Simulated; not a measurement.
Program: an electronic-structure code.

Input file:

```yaml
crystal:
  periodic: [false, false, false]
  atoms:
    - { symbol: B, position_ang: [-0.009625, -0.152116, 0.155877] }
    - { symbol: "N", position_ang: [-0.019354, 0.187182, 1.519796] }
    - { symbol: H, position_ang: [-0.843615, 0.506128, 1.99901] }
    - { symbol: H, position_ang: [0.816489, 0.127199, 2.079684] }
    - { symbol: O, position_ang: [1.224496, -0.574629, -0.356317] }
    - { symbol: H, position_ang: [1.252288, -0.813791, -1.292944] }
    - { symbol: C, position_ang: [-1.301747, -0.070247, -0.748756] }
    - { symbol: H, position_ang: [-1.564268, -1.058669, -1.151935] }
    - { symbol: H, position_ang: [-2.1759, 0.304515, -0.204139] }
    - { symbol: H, position_ang: [-1.141863, 0.592526, -1.610878] }
basis:
  gaussian: { orbitals: "6-31G" }
hamiltonian:
  xc: pbe0
  dispersion: d4
md:
  timestep: 0.5
  n_steps: 25
  ensemble: nvt_nose_hoover
  temperature: 100.0
  initial_velocities: maxwell_boltzmann
  seed: 489157
  nose_hoover: { tau: 300.0, chain_length: 1 }
  masses: [{ species: B, mass: 0.0 }]
```

Command:

```bash
$ dft run input.yaml --threads 1 --pin off --max-ram 2048MiB --backend cpu --events-out ev --progress --plain --runs-dir out
```

Q: Does this input run?

A: The input was rejected before any iteration.

```
Error: invalid value for `md.masses[].mass`: must be finite and > 0; got 0 u
```

The PBE0-D4/6-31G dynamics run behind this (10 atoms in its input) lasted 0.02 s of wall time on one thread of AMD EPYC 9R45 (Zen 5). The host was shared with other jobs. The program was a development build.
